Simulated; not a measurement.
At, configuration [Hg] 6p5 (the NIST ground configuration). Calculated with a radial shooting solver on a logarithmic mesh with Libxc functionals: scalar-relativistic Kohn-Sham, r2SCAN, spin-unpolarised, spherical densities, finite nucleus; meta-GGA in the generalised Kohn-Sham scheme; Fermi nuclear charge, rms radius 5.5391 fm.

Normalised radial functions P(r) = r R(r), r in bohr:

r	4d	4f	6p
0.0005919	0.0000	0.0000	0.0005
0.0008021	0.0000	0.0000	0.0008
0.001087	0.0000	0.0000	0.0013
0.001473	0.0001	0.0000	0.0021
0.001997	0.0002	0.0000	0.0034
0.002706	0.0005	0.0000	0.0055
0.003668	0.0012	0.0000	0.0090
0.004971	0.0027	0.0000	0.0144
0.006791	0.0062	0.0001	0.0231
0.009203	0.0136	0.0002	0.0355
0.01247	0.0294	0.0005	0.0528
0.0169	0.0622	0.0015	0.0742
0.02291	0.1263	0.0043	0.0959
0.03105	0.2430	0.0121	0.1083
0.04208	0.4336	0.0323	0.0956
0.05703	0.6956	0.0812	0.0416
0.07729	0.9574	0.1882	-0.0512
0.1047	1.0365	0.3943	-0.1372
0.142	0.6851	0.7264	-0.1314
0.1924	-0.1830	1.1451	0.0115
0.2607	-1.2192	1.5038	0.1867
0.3534	-1.7588	1.5958	0.1780
0.4789	-1.4818	1.3264	-0.0755
0.6491	-0.7873	0.8398	-0.3194
0.8867	-0.2475	0.3801	-0.2319
1.202	-0.0444	0.1197	0.1681
1.629	-0.0038	0.0235	0.5645
2.207	-0.0001	0.0026	0.7013
2.992	0.0000	0.0001	0.5698
4.054	0.0000	0.0000	0.3273
5.495	0.0000	0.0000	0.1294
7.447	0.0000	0.0000	0.0330

4d: eigenvalue -495.09 eV, 1 radial node at r = 0.182 bohr, <r> = 0.406 bohr, 90 % of the charge inside 0.603 bohr. 4f: eigenvalue -196.60 eV, 0 radial nodes, <r> = 0.418 bohr, 90 % of the charge inside 0.657 bohr. 6p: eigenvalue -6.933 eV, 4 radial nodes at r = 0.0661, 0.189, 0.444, 1.07 bohr, <r> = 2.62 bohr, 90 % of the charge inside 3.91 bohr.

Time and hardware: the run behind this took 0.18 s on one thread (processor not recorded).
